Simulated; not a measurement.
I4+, configuration [Kr] 4d10 5s2 5p0.5 6s0.5 (fractional occupations, a model configuration). Method: Dirac Kohn-Sham, PBE, spin-unpolarised, spherical densities, point nucleus; open shells are shared between the two j in proportion to 2j + 1; computed with a radial shooting solver on a logarithmic mesh with Libxc functionals.

Spin-orbit splittings of the eigenvalues, e(l+1/2) - e(l-1/2), with zeta = 2 splitting/(2l+1) and mean radii in bohr:

| shell | occ. | splitting (eV) | zeta (eV) | <r> j=l-1/2 | <r> j=l+1/2 |
|---|---|---|---|---|---|
| 2p | 6 | 298.8 | 199.2 | 0.09846 | 0.1041 |
| 3p | 6 | 56.23 | 37.49 | 0.3040 | 0.3155 |
| 3d | 10 | 11.83 | 4.730 | 0.2864 | 0.2901 |
| 4p | 6 | 10.99 | 7.324 | 0.7713 | 0.7991 |
| 4d | 10 | 1.742 | 0.6969 | 0.9046 | 0.9152 |
| 5p | 0.5 | 1.665 | 1.110 | 1.973 | 2.034 |

Timing: the run behind this needed 0.19 s of wall time on one thread (processor not recorded).
